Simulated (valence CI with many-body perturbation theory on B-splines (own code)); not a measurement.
**Level structure of Bk XVI**

Method: relativistic CI+MBPT: four valence electrons over a frozen Dirac-Fock core [Xe] 4f14 5d10, radial functions for each j: 8 s, 8 p, 9 d, 9 f, 6 g, 3 h, 2 i, with the one-electron correlation potential Σ1 (screened to all orders), the two-electron term Σ2, the three-electron term Σ3, Breit, model QED; selected single and double excitations, second order for the rest (own B-spline code, finite nucleus).

No measured levels were compared; by estimate terms of the open shell hold to a few per cent of their energy, and close levels can change places; configurations with another count of f electrons can be misplaced by thousands of cm⁻¹. Core correlation moves these levels by up to 31000 cm⁻¹, and in measured spectra 5 to 20 % of such shifts remained as error; rates that hang on mixing are uncertain with them.

Levels 46 to 70 of 70, with energies above the lowest level, (6s^2 6p1/2^2) J=0. "Leading %" is the weight of the configuration and term that name the level; weights of strongly mixed levels are sums over their largest components and can fall short. In the jj column 3d3/2^4 stands for four electrons in 3d with j = 3/2. Lifetimes count E1, E2, E3, M1 and M2 decay at the calculated energies, and are blank where another channel may lead or the interval is too uncertain; long ones can be off by a factor of two.

```csv
No.,Configuration,Term,J,E (cm⁻¹),Leading %,Second component,Lifetime,Leading jj
46,5f²6s6p,⁵D°,0,288020,71,24 % 5f²6s6p ³P°,12.3 ns,5f5/2^2 6s 6p1/2 (76 %)
47,5f²6s6p,⁵G°,6,289800,40,32 % 5f²6s6p ³H°,813 ps,5f5/2 5f7/2 6s 6p1/2 (56 %)
48,5f²6s6p,⁵G°,5,290430,25,12 % 5f²6s6p ³G°,536 ps,5f5/2 5f7/2 6s 6p1/2 (78 %)
49,5f²6s6p,³H°,4,291390,29,14 % 5f²6s6p ³G°,790 ps,5f5/2 5f7/2 6s 6p1/2 (58 %)
50,5f²6s6p,³I°,5,293580,44,10 % 5f²6s6p ¹H°,387 ps,5f5/2 5f7/2 6s 6p1/2 (85 %)
51,5f²6s6p,⁵D°,1,294010,65,15 % 5f²6s6p ⁵P°,2.67 ns,5f5/2 5f7/2 6s 6p1/2 (86 %)
52,5f³6s,⁵I°,4,294760,24,14 % 5f²6s6p ⁵D°,738 ps,5f5/2 5f7/2 6s 6p1/2 (49 %)
53,5f²6s6p,³G°,3,296900,45,9 % 5f²6s6p ³F°,420 ps,5f5/2 5f7/2 6s 6p1/2 (75 %)
54,5f³6s,⁵I°,4,297530,28,25 % 5f²6s6p ⁵D°,778 ps,5f5/2 5f7/2 6s 6p1/2 (48 %)
55,5f²6s6p,³I°,7,297760,37,28 % 5f²6s6p ⁵H°,533 ps,5f5/2 5f7/2 6s 6p1/2 (52 %)
56,5f²6s6p,³F°,2,301060,26,21 % 5f²6s6p ¹D°,588 ps,5f5/2 5f7/2 6s 6p1/2 (84 %)
57,5f²6s6p,³H°,4,301340,29,24 % 5f³6s ⁵I°,554 ps,5f5/2 5f7/2 6s 6p1/2 (64 %)
58,5f²6s6p,³K°,6,301990,41,25 % 5f²6s6p ³I°,1.65 ns,5f5/2 5f7/2 6s 6p1/2 (66 %)
59,5f²6s6p,⁵P°,1,302570,36,26 % 5f²6s6p ³S°,454 ps,5f5/2^2 6s 6p1/2 (57 %)
60,5f²6s6p,³F°,4,302910,37,14 % 5f²6s6p ¹G°,792 ps,5f7/2^2 6s 6p1/2 (60 %)
61,5f²6s6p,⁵D°,2,303410,26,11 % 5f²6s6p ³P°,813 ps,5f5/2 5f7/2 6s 6p1/2 (73 %)
62,5f²6s6p,³F°,3,303500,21,19 % 5f²6s6p ³G°,418 ps,5f5/2 5f7/2 6s 6p1/2 (76 %)
63,5f³6s,⁵I°,5,303580,76,8 % 5f³6s ³H°,4.99 ns,5f5/2^2 5f7/2 6s (46 %)
64,5f²6s6p,³D°,1,307760,24,18 % 5f²6s6p ³P°,513 ps,5f5/2 5f7/2 6s 6p1/2 (57 %)
65,5f²6s6p,³G°,3,309480,26,17 % 5f²6s6p ⁵D°,406 ps,5f5/2 5f7/2 6s 6p1/2 (82 %)
66,5f²6s6p,³G°,5,310460,26,24 % 5f²6s6p ³H°,459 ps,5f5/2 5f7/2 6s 6p1/2 (77 %)
67,5f²6s6p,³F°,2,310890,38,18 % 5f²6s6p ³D°,801 ps,5f7/2^2 6s 6p1/2 (49 %)
68,5f³6s,⁵I°,6,312370,22,20 % 5f²6s6p ³H°,588 ps,5f5/2 5f7/2 6s 6p1/2 (46 %)
69,5f³6s,⁵I°,6,312600,67,5 % 5f²6s6p ³I°,1.52 ns,5f5/2^2 5f7/2 6s (60 %)
70,5f²6s6p,³G°,5,313830,27,24 % 5f²6s6p ³H°,505 ps,5f7/2^2 6s 6p1/2 (78 %)
```

Where two levels of one J and parity lie close, their mixing, g and order are uncertain.

Cost: the run behind this took 15 min of wall time on one thread of Arm Neoverse N1. The host was shared, so the time is rough.
